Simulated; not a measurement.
Species: the rubidium ion Rb3+. Configuration: [Ar] 3d10 4s2 4p4. All-electron calculation, scalar-relativistic Kohn-Sham, r2SCAN, spin-polarised, spherical densities, finite nucleus; open shells are filled with parallel spins first (spin-orbit coupling, left out, can overturn this in heavy ions); meta-GGA in the generalised Kohn-Sham scheme; Fermi nuclear charge, rms radius 4.2036 fm. Program: a radial shooting solver on a logarithmic mesh with Libxc functionals.

Normalised radial functions P(r) = r R(r), r in bohr:

r          3d up  3d down    4s up
0.002982  0.0000   0.0000   0.0632
0.004413  0.0001   0.0001   0.0871
0.006531  0.0003   0.0003   0.1167
0.009666  0.0008   0.0008   0.1494
0.01431   0.0024   0.0024   0.1777
0.02117   0.0071   0.0071   0.1861
0.03133   0.0201   0.0202   0.1493
0.04637   0.0544   0.0545   0.0415
0.06862   0.1369   0.1371  -0.1341
0.1024    0.3162   0.3167  -0.2959
0.1515    0.6245   0.6254  -0.2596
0.2242    1.0275   1.0287   0.0764
0.3318    1.3426   1.3439   0.4596
0.4911    1.3139   1.3154   0.3539
0.7268    0.9066   0.9072  -0.3284
1.076     0.4094   0.4064  -0.9251
1.592     0.1090   0.1050  -0.8345
2.356     0.0133   0.0128  -0.3435
3.486     0.0005   0.0005  -0.0552
5.16      0.0000   0.0000  -0.0024

3d up: eigenvalue -141.36 eV, 0 radial nodes, <r> = 0.524 bohr, 90 % of the charge inside 0.853 bohr. 3d down: eigenvalue -140.94 eV, 0 radial nodes, <r> = 0.523 bohr, 90 % of the charge inside 0.849 bohr. 4s up: eigenvalue -66.370 eV, 3 radial nodes at r = 0.0514, 0.209, 0.615 bohr, <r> = 1.40 bohr, 90 % of the charge inside 2.03 bohr.

The calculation behind this took 0.2 s on one thread (processor not recorded).
